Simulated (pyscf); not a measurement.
A first-order saddle from PySCF, ωB97X-D3(BJ)/def2-SVP:

```xyz
8

Ge     1.0532     0.7380     0.8340
Ge    -0.8805    -0.9985     0.2907
F     -0.9403     0.8505     0.9790
H     -0.5153    -1.1300    -1.1902
H      1.3224     2.0373     0.0123
H      1.4380     1.2249     2.2659
H     -2.4165    -0.9792     0.4270
H     -0.3292    -2.0970     1.2054
```
Charge 0, spin multiplicity 1.

Surface: singlet, charge 0. Lowest wavenumbers (cm⁻¹): 238i, 94, 207, 262, 445.

Question: Which two sides does it connect, and which bonds change?

Answer: F–GeH₂–GeH₃ (SMILES [F][GeH2][GeH3]) ⇌ GeH₂ (SMILES [GeH2]) [singlet] + F–GeH₃ (SMILES [F][GeH3]), a 1,1-elimination read from left to right: Ge–Ge, F–Ge broken and F–Ge formed. At CCSD(T)/def2-TZVPP + ΔMP2(QZVPP) it lies +45.7 kcal/mol from the left side and -1.8 kcal/mol from the right (each side as separated species at their lowest minima found). On the product side the descent ends in an adduct with a F–Ge contact, 11.6 kcal/mol under the separated species and 5.2 kcal/mol under the saddle at ωB97X-D3(BJ)/def2-TZVP. At CCSD(T) the saddle lies under the separated products, which points to a path from their complex (located at ωB97X-D3(BJ) alone), and parting the products costs more than the saddle. What is counted as broken (F–Ge) persists as a longer contact in the product adduct; parting that adduct is a step of its own. A second saddle, in which H migrates between the Ge atoms instead of F, was located between the same sides and lies higher at ωB97X-D3(BJ)/def2-SVP; still lower ones aren't ruled out. The CCSD(T) − MP2 part came from the unnamed code, without density fitting, on the same reference. The frozen core leaves the outer d or s,p core shells of the metals and heavy elements correlated in the MP2 and CC values, and def2-TZVPP describes them poorly, which can shift differences by a few kcal/mol. Elements up to Kr have no core potential and no relativistic terms here.
